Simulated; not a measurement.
Reaction (isomerisation): `BC(C)C=O` → `BC1(C)CO1`

Computed with an electronic-structure code on PBE0-D4/def2-TZVP structures; ΔE is electronic, products minus reactants. CBS: MP2 limit from def2 TZ/QZ plus the TZ coupled-cluster correction, frozen cores. Functionals use def2-TZVPP. One conformer a species, not always the lowest.

`BC(C)C=O`:

```xyz
12

B    -0.025   -0.171    1.276
C     0.421    0.476   -0.070
C     0.285   -1.006   -0.453
C    -0.549    1.368   -0.740
O    -1.538    1.005   -1.325
H     0.811   -0.537    2.046
H    -1.188   -0.228    1.536
H     1.439    0.854   -0.100
H     1.235   -1.450   -0.734
H    -0.077   -1.637    0.414
H    -0.498   -1.123   -1.201
H    -0.316    2.449   -0.650
```

`BC1(C)CO1`:

Z-matrix (Å, degrees):
```
C
C 1 1.502
C 1 1.497 2 117.6
B 1 1.534 2 123.8 3 142.9
O 1 1.443 2 114.2 3 -63.4
H 2 1.092 1 110.5 3 -95.3
H 2 1.093 1 110.5 3 145.5
H 2 1.092 1 111.1 3 25.7
H 3 1.089 1 121.3 2 154.4
H 3 1.089 1 116.0 2 5.1
H 4 1.197 1 120.0 2 -24.1
H 4 1.194 1 119.4 2 160.4
```

```tsv
species	BLYP energy (Eh)
`BC(C)C=O`	-218.56151
`BC1(C)CO1`	-218.52860
```

(1) Work out ΔE.

Largest T1 diagnostic among the species: 0.014.

## Answers

(1) ΔE = (-218.52860) − (-218.56151) = 0.03291 Eh = +86.4 kJ/mol. CCSD(T)/CBS gives +82.1 kJ/mol.

From BLYP to BHLYP (50 % exact exchange), in def2-TZVPP and without D4, ΔE moves by −6.5 kJ/mol. In def2-TZVPP, CCSD(T) changes the Hartree–Fock value by +8.1 kJ/mol (the triples alone add +3.0 kJ/mol) and MP2 changes it by +8.6 kJ/mol.

Wall-clock times of runs on species here (12 atoms): PBE0-D4/def2-TZVPP single point (2 runs), 2.2 to 2.6 s each; PBE0-D4/def2-TZVP relaxation (2 runs), 19 to 34 s each; PBE0-D4/def2-TZVP vibrational analysis (2 runs), 2 to 2.3 min each; CCSD(T)/def2-TZVPP single point (2 runs), 2 to 2.5 min each. They ran on 4 threads of Arm Neoverse V1 or Arm Neoverse V2. The hosts were shared, and the program was a development build.
